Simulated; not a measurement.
Sb4+, configuration [Kr] 4d10 5s1.

All-electron calculation, scalar-relativistic Kohn-Sham, PBEsol, spin-polarised, spherical densities, point nucleus; open shells are filled with parallel spins first (spin-orbit coupling, left out, can overturn this in heavy ions). Program: a radial shooting solver on a logarithmic mesh with Libxc functionals.

Energy parts (hartree):
total: -6475.21889
kinetic: 6772.17815
electron-nucleus: -15589.59779
Hartree: 2508.29451
exchange-correlation: -166.09375

Orbitals (lengths in bohr, moments of r in powers of bohr; <r^-3> diverges for s and p1/2):
\begin{tabular}{lrrrrrr}
orbital & occ. & eigenvalue (hartree) & <1/r> & <r^2> & <r^4> & <r^-3> \\ \hline
1s up & 1 & -1114.753 & 54.30 & 0.001095 & 3.128e-06 & - \\
1s down & 1 & -1114.751 & 54.30 & 0.001095 & 3.128e-06 & - \\
2s up & 1 & -170.9898 & 12.41 & 0.01774 & 0.0005404 & - \\
2s down & 1 & -170.9888 & 12.41 & 0.01774 & 0.0005404 & - \\
2p up & 3 & -153.6947 & 11.91 & 0.01401 & 0.0003892 & 5034 \\
2p down & 3 & -153.6936 & 11.91 & 0.01401 & 0.0003892 & 5034 \\
3s up & 1 & -34.78979 & 4.420 & 0.1250 & 0.02382 & - \\
3s down & 1 & -34.78794 & 4.420 & 0.1250 & 0.02382 & - \\
3p up & 3 & -29.15256 & 4.207 & 0.1255 & 0.02513 & 942.2 \\
3p down & 3 & -29.15068 & 4.207 & 0.1255 & 0.02513 & 942.3 \\
3d up & 5 & -20.54418 & 3.976 & 0.1107 & 0.02252 & 129.8 \\
3d down & 5 & -20.54252 & 3.976 & 0.1107 & 0.02252 & 129.8 \\
4s up & 1 & -7.03838 & 1.760 & 0.7063 & 0.7393 & - \\
4s down & 1 & -7.03429 & 1.761 & 0.7052 & 0.7360 & - \\
4p up & 3 & -5.30989 & 1.604 & 0.8263 & 1.049 & 175.6 \\
4p down & 3 & -5.30443 & 1.605 & 0.8235 & 1.039 & 175.9 \\
4d up & 5 & -2.79341 & 1.308 & 1.207 & 2.509 & 17.33 \\
4d down & 5 & -2.78094 & 1.314 & 1.190 & 2.429 & 17.51 \\
5s up & 1 & -1.85354 & 0.6706 & 4.214 & 25.49 & - \\
5s down & 0 & -1.79988 & 0.6727 & 4.207 & 25.47 & - \\
\end{tabular}

The highest occupied level is 5s up at -50.437 eV. For comparison, the ionisation energy in NIST's Atomic Spectra Database is 55.0 eV (semi-empirical). In exact Kohn-Sham theory the highest level is minus the ionisation energy, but local and semilocal functionals leave it too shallow, through self-interaction and a potential that decays too fast; potentials with the right tail come closer. The density falls to 0.001 e/bohr^3 at r = 3.12 bohr. Summed over all electrons, <r^2> = 24.79 bohr^2, which gives a Langevin (diamagnetic) susceptibility term of -19.6 x 10^-6 cm^3/mol. Spin moment in Bohr magnetons: 1.

Time and hardware: the run behind this needed 0.37 s on one thread of Intel Xeon Platinum 8259CL. The host was shared with other jobs.
